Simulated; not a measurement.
Cu4+, 25 electrons, occupied as [Ne] 3s1 3p6 3d7 4p1 (not the ground configuration).

All-electron calculation, Dirac Kohn-Sham, PBEsol, spin-unpolarised, spherical densities, point nucleus; open shells are shared between the two j in proportion to 2j + 1. Program: a radial shooting solver on a logarithmic mesh with Libxc functionals.

Energy parts (eV):
total: -44717.563
kinetic: 45490.683
electron-nucleus: -105831.182
Hartree: 17344.101
exchange-correlation: -1721.165

Orbitals (lengths in bohr, moments of r in powers of bohr; <r^-3> diverges for s and p1/2; r(max) is where P^2 peaks):
[
 {"orbital": "1s1/2", "occ.": "2", "eigenvalue (eV)": "-8929.542", "<r>": "0.05216", "r(max)": "0.03413", "<1/r>": "29.14", "<r^-3>": "-", "small-component weight": "1.09e-02"},
 {"orbital": "2s1/2", "occ.": "2", "eigenvalue (eV)": "-1148.735", "<r>": "0.2351", "r(max)": "0.1968", "<1/r>": "6.356", "<r^-3>": "-", "small-component weight": "2.07e-03"},
 {"orbital": "2p1/2", "occ.": "2", "eigenvalue (eV)": "-1017.569", "<r>": "0.2042", "r(max)": "0.1563", "<1/r>": "6.313", "<r^-3>": "-", "small-component weight": "2.05e-03"},
 {"orbital": "2p3/2", "occ.": "4", "eigenvalue (eV)": "-997.0864", "<r>": "0.2075", "r(max)": "0.1591", "<1/r>": "6.172", "<r^-3>": "684.8", "small-component weight": "2.02e-03"},
 {"orbital": "3s1/2", "occ.": "1", "eigenvalue (eV)": "-195.6352", "<r>": "0.6924", "r(max)": "0.6074", "<1/r>": "2.059", "<r^-3>": "-", "small-component weight": "4.83e-04"},
 {"orbital": "3p1/2", "occ.": "2", "eigenvalue (eV)": "-154.2887", "<r>": "0.7090", "r(max)": "0.6046", "<1/r>": "1.945", "<r^-3>": "-", "small-component weight": "4.42e-04"},
 {"orbital": "3p3/2", "occ.": "4", "eigenvalue (eV)": "-151.4708", "<r>": "0.7178", "r(max)": "0.6120", "<1/r>": "1.913", "<r^-3>": "94.95", "small-component weight": "4.34e-04"},
 {"orbital": "3d3/2", "occ.": "2.8", "eigenvalue (eV)": "-82.4613", "<r>": "0.7665", "r(max)": "0.5641", "<1/r>": "1.655", "<r^-3>": "10.76", "small-component weight": "3.37e-04"},
 {"orbital": "3d5/2", "occ.": "4.2", "eigenvalue (eV)": "-82.0724", "<r>": "0.7696", "r(max)": "0.5664", "<1/r>": "1.648", "<r^-3>": "10.54", "small-component weight": "3.35e-04"},
 {"orbital": "4s1/2", "occ.": "0", "eigenvalue (eV)": "-52.1232", "<r>": "1.841", "r(max)": "1.666", "<1/r>": "0.7276", "<r^-3>": "-", "small-component weight": "9.92e-05"},
 {"orbital": "4p1/2", "occ.": "0.333333", "eigenvalue (eV)": "-42.0840", "<r>": "2.044", "r(max)": "1.839", "<1/r>": "0.6491", "<r^-3>": "-", "small-component weight": "8.28e-05"},
 {"orbital": "4p3/2", "occ.": "0.666667", "eigenvalue (eV)": "-41.6999", "<r>": "2.062", "r(max)": "1.858", "<1/r>": "0.6424", "<r^-3>": "13.02", "small-component weight": "8.18e-05"},
 {"orbital": "4d3/2", "occ.": "0", "eigenvalue (eV)": "-27.2418", "<r>": "2.624", "r(max)": "2.360", "<1/r>": "0.5022", "<r^-3>": "1.261", "small-component weight": "5.61e-05"},
 {"orbital": "4d5/2", "occ.": "0", "eigenvalue (eV)": "-27.1963", "<r>": "2.629", "r(max)": "2.365", "<1/r>": "0.5013", "<r^-3>": "1.241", "small-component weight": "5.60e-05"}
]

The highest occupied level is 4p3/2 at -41.700 eV. The configuration is held as typed, so some empty levels lie below it. The density falls to 0.001 e/bohr^3 at r = 3.23 bohr.

Cost: the calculation behind this needed 0.12 s of wall time on one thread (processor not recorded).
